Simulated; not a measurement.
Starting geometry of a relaxation: [W(O)F4]+ (intended: bonds W1–O2, W1–F3, W1–F4, W1–F5, W1–F6), bond W1-F6 stretched by 1.4 A.

```xyz
6

W      0.2813     0.0861     0.0514
O      1.4110    -0.5567     1.1039
F     -0.9540     0.7889    -1.0994
F      0.2068     1.8115     0.7701
F      1.2334    -0.1650    -1.5390
F     -2.1786    -1.9650     0.7132
```
Charge +1, spin multiplicity 2.

The numbers are results of PBE0/def2-TZVP with def2 ECPs, unrestricted, not measurements.

After 10 energy evaluations the energy has fallen by 76.3 kcal/mol and it ends as a complex of F3OW + F (closest contact F3···F6 3.0 Å, total charge +1). The end point (Cs): not converged to a minimum (a soft mode at 16i cm⁻¹ is left).

Final geometry:
```xyz
6

W      0.4212     0.4318    -0.1821
O      0.6305    -0.7647     0.9355
F     -1.2526     0.2790    -0.7950
F      0.6909     1.9754     0.6821
F      1.6420     0.1426    -1.4582
F     -2.1321    -2.0643     0.8179
```

Another start of this set ends 24.3 kcal/mol lower at this level (the intended structure, bonds W1–O2, W1–F3, W1–F4, W1–F5, W1–F6; C2v). At the end point <S²> = 0.75. Spin–orbit coupling is left out, which matters for heavy atoms. The multiplicity was held at 2; other spin states were not compared, and one may lie lower. Which piece holds the charge and spin is not read from the run. Distances between the pieces and their soft modes are only loosely converged. Bonds are judged by distance (1.2 times the sum of covalent radii, 1.32 for bridging hydrogen, 1.5 where pieces are held stiffly; atoms across a flat four-ring of two O, N, S or halogen bridges, and doubly bridged s-block atoms, are not joined).
